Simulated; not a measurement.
Question: Db IV, 102 electrons, occupied as [Rn] 5f14 6d1.5 7p0.5 (fractional occupations, a model configuration). Method: Dirac Kohn-Sham, PBE, spin-unpolarised, spherical densities, finite nucleus; open shells fill j = l - 1/2 first; Fermi nuclear charge, rms radius 5.96 fm (estimated from 0.836 A^(1/3) + 0.57 fm); computed with a radial shooting solver on a logarithmic mesh with Libxc functionals.

Spin-orbit splittings of the eigenvalues, e(l+1/2) - e(l-1/2), with zeta = 2 splitting/(2l+1) and mean radii in bohr:

shell  occ.  splitting (eV)  zeta (eV)  <r> j=l-1/2  <r> j=l+1/2
2p        6            7571       5048      0.03592      0.04810
3p        6            1803       1202       0.1111       0.1328
3d       10           331.9      132.8       0.1136       0.1197
4p        6           500.1      333.4       0.2531       0.2937
4d       10           85.91      34.36       0.2861       0.2974
4f       14           24.53      7.009       0.2781       0.2834
5p        6           135.1      90.08       0.5285       0.6119
5d       10               ?          ?       0.6598       0.6872
5f       14           3.346     0.9560       0.8845       0.9099
6p        6           23.05      15.37        1.214        1.464
6d      1.5           1.692     0.6766        1.991        2.096
7p      0.5           3.458      2.305        3.037        3.520

Estimate the 5d splitting.

Answer: 19.69 eV (zeta = 7.875 eV).

The run behind this needed 0.29 s on one thread (processor not recorded).
